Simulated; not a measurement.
Born–Oppenheimer molecular dynamics of ClF$_{2}$H$_{5}$O$_{2}$Si (11 atoms, charge 0, multiplicity 1). It starts at the highest image of a converged band. Of that band: Beside the main top the profile has a ripple of under 15 meV (maxima at images 2, 4), which may be a very shallow well or noise. A vibrational analysis at the climbing image gives one clearly imaginary mode, 168i cm⁻¹: a first-order saddle point.

The calculation used an electronic-structure code, UKS BHLYP/def2-SVP.

| Property | Result |
| --- | --- |
| ensemble | NVE (velocity Verlet) |
| time step | 0.5 fs |
| steps asked | 200 |
| starting velocities drawn for | 300 K |
| seed | 8316 |

Frames 5 fs apart, positions in Å, forces in eV/Å.

Velocities at 15 fs (Å/ps):

```
Si 2.05 1.95 -1.23
Cl 0.94 -0.47 0.66
F 1.03 -0.74 1.31
F -4.11 0.21 1.61
H -8.04 -16.28 8.50
H 3.94 2.60 1.55
O 2.64 3.61 -3.08
H -1.29 -6.30 0.70
O -4.35 -4.34 -0.19
H -3.00 9.43 -5.88
H 3.42 -5.89 3.04
```

```xyz
11
Properties=species:S:1:pos:R:3:forces:R:3 time_fs=15 energy_less_start_eV=0.221 T=111
Si -0.966 0.835 -0.615 -0.37 0.74 -0.42
Cl -0.992 -1.622 -0.495 -0.43 -0.38 -0.10
F -0.561 0.660 -2.161 -0.06 -0.02 0.14
F -0.950 2.476 -0.518 -0.19 0.13 -0.16
H -2.385 0.624 -0.278 0.48 0.03 0.09
H 1.298 -0.424 0.722 -0.25 -1.46 0.01
O 0.428 0.786 0.361 -0.50 -1.81 0.00
H 0.378 -1.742 0.144 0.62 0.34 0.07
O 1.417 -1.460 0.665 0.03 0.95 -0.73
H 0.688 1.679 0.445 0.53 1.42 0.27
H 1.440 -1.919 1.491 0.15 0.06 0.82
11
Properties=species:S:1:pos:R:3:forces:R:3 time_fs=20 energy_less_start_eV=0.172 T=153
Si -0.958 0.847 -0.622 -0.24 0.32 0.26
Cl -0.988 -1.626 -0.492 -0.32 -0.48 -0.14
F -0.556 0.656 -2.154 -0.02 0.06 -0.29
F -0.972 2.479 -0.511 -0.27 0.40 -0.27
H -2.344 0.562 -0.235 0.31 0.26 0.01
H 1.286 -0.527 0.732 -0.28 1.63 0.12
O 0.440 0.800 0.347 0.07 0.58 0.17
H 0.428 -1.739 0.152 -0.11 -0.06 -0.10
O 1.397 -1.480 0.663 1.08 -1.91 0.47
H 0.694 1.743 0.434 -0.15 -1.11 0.04
H 1.468 -1.906 1.527 -0.07 0.31 -0.28
11
Properties=species:S:1:pos:R:3:forces:R:3 time_fs=25 energy_less_start_eV=0.185 T=141
Si -0.952 0.862 -0.627 0.51 0.20 0.21
Cl -0.987 -1.633 -0.490 -0.37 -0.41 -0.25
F -0.552 0.653 -2.151 0.00 0.14 -0.45
F -0.997 2.486 -0.507 -0.13 0.48 -0.30
H -2.257 0.550 -0.179 -0.78 0.07 0.25
H 1.220 -0.476 0.741 0.12 -1.13 -0.51
O 0.451 0.811 0.334 0.02 -0.74 0.23
H 0.466 -1.751 0.146 -0.34 -0.42 0.07
O 1.391 -1.511 0.666 1.06 1.95 0.83
H 0.715 1.722 0.455 0.18 0.07 0.15
H 1.484 -1.853 1.561 -0.26 -0.21 -0.21
11
Properties=species:S:1:pos:R:3:forces:R:3 time_fs=30 energy_less_start_eV=0.117 T=199
Si -0.943 0.879 -0.630 -0.57 0.24 1.03
Cl -0.989 -1.643 -0.490 -0.12 -0.57 -0.13
F -0.547 0.652 -2.153 -0.12 0.14 -0.33
F -1.024 2.499 -0.508 -0.04 0.41 -0.40
H -2.289 0.567 -0.090 0.54 0.21 -0.38
H 1.179 -0.561 0.665 0.16 0.75 0.13
O 0.462 0.813 0.325 -0.30 -1.14 -0.05
H 0.430 -1.845 0.148 -0.05 0.06 0.02
O 1.401 -1.523 0.678 0.41 -0.42 -0.49
H 0.766 1.695 0.500 0.16 0.44 0.10
H 1.448 -1.845 1.571 -0.07 -0.10 0.50
11
Properties=species:S:1:pos:R:3:forces:R:3 time_fs=35 energy_less_start_eV=0.146 T=176
Si -0.937 0.898 -0.625 0.20 0.60 0.32
Cl -0.991 -1.657 -0.491 -0.02 -0.66 -0.01
F -0.544 0.653 -2.159 -0.26 0.20 0.19
F -1.051 2.517 -0.513 0.18 0.29 -0.40
H -2.242 0.618 -0.070 -0.15 -0.23 -0.13
H 1.174 -0.548 0.604 0.35 -0.57 0.39
O 0.471 0.803 0.316 0.38 0.51 0.37
H 0.385 -1.922 0.157 0.23 0.61 -0.04
O 1.417 -1.538 0.689 -0.37 -0.14 0.35
H 0.829 1.686 0.556 -0.59 -1.14 -0.42
H 1.387 -1.833 1.615 0.05 0.51 -0.62
11
Properties=species:S:1:pos:R:3:forces:R:3 time_fs=40 energy_less_start_eV=0.078 T=234
Si -0.930 0.922 -0.617 0.44 0.51 -0.38
Cl -0.993 -1.675 -0.491 0.14 -0.58 0.08
F -0.544 0.656 -2.163 -0.33 0.30 0.64
F -1.076 2.539 -0.523 0.36 0.14 -0.30
H -2.223 0.622 -0.083 -0.38 -0.31 0.04
H 1.236 -0.586 0.619 0.18 0.14 -0.12
O 0.479 0.789 0.309 -0.82 -1.73 -0.40
H 0.378 -1.874 0.152 -0.10 0.23 -0.15
O 1.429 -1.557 0.699 0.00 0.05 -0.36
H 0.835 1.608 0.569 0.51 1.52 0.35
H 1.334 -1.748 1.624 0.00 -0.26 0.60
11
Properties=species:S:1:pos:R:3:forces:R:3 time_fs=45 energy_less_start_eV=0.051 T=256
Si -0.921 0.950 -0.612 -0.86 -0.06 -0.34
Cl -0.995 -1.696 -0.491 0.18 -0.48 0.02
F -0.549 0.663 -2.159 -0.27 0.36 0.70
F -1.096 2.562 -0.537 0.45 -0.03 -0.14
H -2.262 0.566 -0.097 0.72 0.21 -0.27
H 1.344 -0.585 0.612 0.15 -0.62 -0.17
O 0.483 0.764 0.301 0.21 1.19 0.41
H 0.352 -1.775 0.117 -0.29 -0.32 -0.07
O 1.441 -1.577 0.711 0.15 0.94 0.74
H 0.850 1.630 0.583 -0.49 -0.95 -0.40
H 1.290 -1.698 1.660 0.05 -0.25 -0.48
11
Properties=species:S:1:pos:R:3:forces:R:3 time_fs=50 energy_less_start_eV=-0.008 T=307
Si -0.917 0.978 -0.611 0.50 0.34 -0.64
Cl -0.995 -1.722 -0.491 -0.36 -0.61 -0.25
F -0.557 0.674 -2.147 -0.16 0.27 0.36
F -1.111 2.586 -0.553 0.46 -0.07 -0.01
H -2.187 0.541 -0.155 -0.56 -0.09 0.30
H 1.471 -0.644 0.571 -0.03 0.70 0.06
O 0.485 0.747 0.296 -0.73 0.44 -0.22
H 0.261 -1.743 0.062 0.04 -0.40 0.03
O 1.457 -1.588 0.729 0.60 -0.89 0.27
H 0.824 1.599 0.560 0.18 0.23 0.11
H 1.248 -1.706 1.656 0.05 0.08 -0.01
11
Properties=species:S:1:pos:R:3:forces:R:3 time_fs=55 energy_less_start_eV=0.005 T=296
Si -0.910 1.009 -0.613 -0.35 -0.01 0.08
Cl -0.999 -1.751 -0.494 -1.06 -0.70 -0.55
F -0.566 0.689 -2.130 0.02 0.12 -0.33
F -1.120 2.608 -0.569 0.44 0.01 0.08
H -2.193 0.511 -0.161 0.06 0.23 0.12
H 1.590 -0.636 0.547 -0.51 -1.52 0.61
O 0.478 0.739 0.288 -0.71 0.52 -0.25
H 0.205 -1.801 0.027 0.79 -0.20 0.30
O 1.481 -1.607 0.750 1.04 0.92 -0.78
H 0.825 1.585 0.551 0.30 0.36 0.22
H 1.220 -1.698 1.656 -0.02 0.26 0.52
11
Properties=species:S:1:pos:R:3:forces:R:3 time_fs=60 energy_less_start_eV=-0.024 T=322
Si -0.907 1.039 -0.616 -1.01 -0.27 0.66
Cl -1.008 -1.786 -0.498 0.60 -0.78 0.17
F -0.576 0.705 -2.117 0.11 -0.02 -0.89
F -1.124 2.631 -0.584 0.41 0.24 0.09
H -2.199 0.528 -0.136 0.44 0.32 -0.07
H 1.625 -0.724 0.599 0.04 2.22 -0.72
O 0.462 0.742 0.279 0.38 1.72 0.53
H 0.272 -1.900 0.035 -0.69 0.17 -0.31
O 1.517 -1.628 0.769 -0.07 -2.40 1.49
H 0.866 1.589 0.570 -0.47 -1.04 -0.34
H 1.207 -1.635 1.690 0.25 -0.16 -0.62
11
Properties=species:S:1:pos:R:3:forces:R:3 time_fs=65 energy_less_start_eV=-0.102 T=389
Si -0.910 1.068 -0.614 0.08 0.36 0.05
Cl -1.014 -1.825 -0.503 0.02 -0.60 -0.06
F -0.584 0.721 -2.115 0.04 -0.10 -0.76
F -1.122 2.657 -0.598 0.40 0.36 0.07
H -2.140 0.600 -0.112 -0.74 -0.38 0.32
H 1.619 -0.683 0.572 -0.28 -1.89 0.07
O 0.446 0.760 0.273 -0.49 -0.84 -0.17
H 0.220 -1.969 -0.009 -0.12 0.12 -0.02
O 1.557 -1.660 0.798 0.54 1.89 -0.49
H 0.882 1.526 0.572 0.71 1.35 0.50
H 1.220 -1.601 1.685 -0.14 -0.26 0.49
11
Properties=species:S:1:pos:R:3:forces:R:3 time_fs=70 energy_less_start_eV=-0.202 T=473
Si -0.914 1.099 -0.610 -0.93 0.01 0.20
Cl -1.020 -1.869 -0.508 -0.91 -0.37 -0.43
F -0.592 0.736 -2.122 -0.17 -0.07 -0.21
F -1.115 2.687 -0.611 0.28 0.36 0.04
H -2.188 0.612 -0.043 0.53 0.07 -0.34
H 1.562 -0.800 0.496 -0.11 0.99 -0.21
O 0.431 0.780 0.270 0.93 0.94 0.74
H 0.169 -2.015 -0.049 0.81 -0.13 0.37
O 1.603 -1.682 0.829 0.14 -1.06 0.36
H 0.933 1.551 0.599 -0.65 -0.79 -0.44
H 1.233 -1.626 1.711 0.09 0.06 -0.09
```

Of the whole run (100 fs, mean temperature of the second half 438 K): The conserved energy stayed within 0.17 meV per atom of its start (net change 0.033 meV per atom), so the integration is sound. The kinetic energy rose, since the run started high on the potential surface and went downhill. It ends in pieces (ClH + F2H2OSi + H2O), so much of that is their flight and rotation, not heat. A run of 0.1 ps of so small a system gives no equilibrium averages. The orbitals were unrestricted but ended closed-shell.

Time of the run: 16 min on 4 threads of Arm Neoverse N1 (shared host), peak memory 0.41 GiB.
